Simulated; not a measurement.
A nudged elastic band was laid between two geometries of AlH8N3 (12 atoms, charge 0, multiplicity 1).

All numbers below come from RKS PBE-D4/def2-SVP.

```json
{"movable images": "5", "climbing image": "yes", "spring": "5.0 eV/Å²", "optimiser": "quadratic models (default)", "start path": "through a guess of the saddle point", "force threshold": "0.05 eV/Å", "iteration limit": "60", "end points": "relaxed"}
```

First end point:

```xyz
12
Properties=species:S:1:pos:R:3
Al 0.080 -0.027 0.677
H 0.862 -0.833 1.840
N 0.646 1.656 0.202
N -1.711 -0.335 0.403
H 1.424 -1.781 -0.983
N 0.757 -1.000 -1.037
H 1.475 2.060 0.648
H -0.033 2.417 0.094
H -2.360 0.451 0.297
H -2.196 -1.045 0.961
H 1.164 -0.242 -1.606
H -0.109 -1.320 -1.497
```

Last end point:

```xyz
12
Properties=species:S:1:pos:R:3
Al -0.307 0.490 -0.186
H 1.625 -2.647 1.210
N 0.353 2.114 0.163
N -1.882 -0.021 0.484
H 1.367 -2.167 0.659
N 0.631 -0.655 -1.203
H 1.070 2.590 -0.385
H 0.068 2.707 0.945
H -2.606 0.607 0.835
H -2.181 -0.991 0.598
H 1.620 -0.559 -1.437
H 0.242 -1.468 -1.684
```

Task: What changes between the two ends?

Result: Bonds broken: Al1–H2, H5–N6. Bonds formed: H2–H5. AlH8N3 becomes AlH6N3 + H2.

Task: Give the energies along the band, and the barrier.

Result: The run converged. The highest image is number 3 of 0 to 6, 1.06 eV above the first end and 0.62 eV above the last; the last end lies 0.44 eV above the first. A vibrational analysis at the climbing image gives one clearly imaginary mode, 981i cm⁻¹: a first-order saddle point. The orbitals stay closed-shell, which can raise the energy where a bond breaks towards radicals; this wasn't checked here.

```csv
image,path coordinate (Å),energy (eV),Al1–H2 (Å),H5–N6 (Å),H2–H5 (Å)
0,0.00,0.00,1.62,1.03,3.03
1,0.94,0.00,1.62,1.03,2.83
2,1.88,0.17,1.64,1.03,2.11
3,2.82,1.06,1.87,1.41,1.02
4,3.80,0.53,2.63,2.27,0.78
5,4.78,0.45,3.39,2.49,0.78
6,5.75,0.44,3.94,2.51,0.77
```

Task: What is the geometry of the highest image?

Result: 
```xyz
12
Properties=species:S:1:pos:R:3
Al -0.102 0.127 0.181
H 0.782 -1.219 1.134
N 0.537 1.799 0.297
N -1.816 -0.283 0.527
H 0.981 -1.373 0.142
N 0.794 -0.897 -1.175
H 1.340 2.157 -0.223
H 0.304 2.447 1.053
H -2.589 0.370 0.377
H -2.119 -1.035 1.147
H 1.637 -0.581 -1.669
H 0.250 -1.512 -1.792
```

Task: What are the harmonic wavenumbers there?

Result: 981i, 151, 176, 205, 243, 258, 278, 301, 331, 466, 559, 567, 632, 656, 687, 760, 801, 866, 1421, 1445, 1471, 1477, 1714, 1773, 3437, 3503, 3506, 3543, 3593, 3598 cm⁻¹.

The band took 11 iterations and about 2.3 core-minutes.

Run time: 73 s on 2 threads of Intel(R) Xeon(R) Platinum 8375C CPU @ 2.90GHz (Ice Lake), with other jobs on the host, peak memory 0.2 GiB.
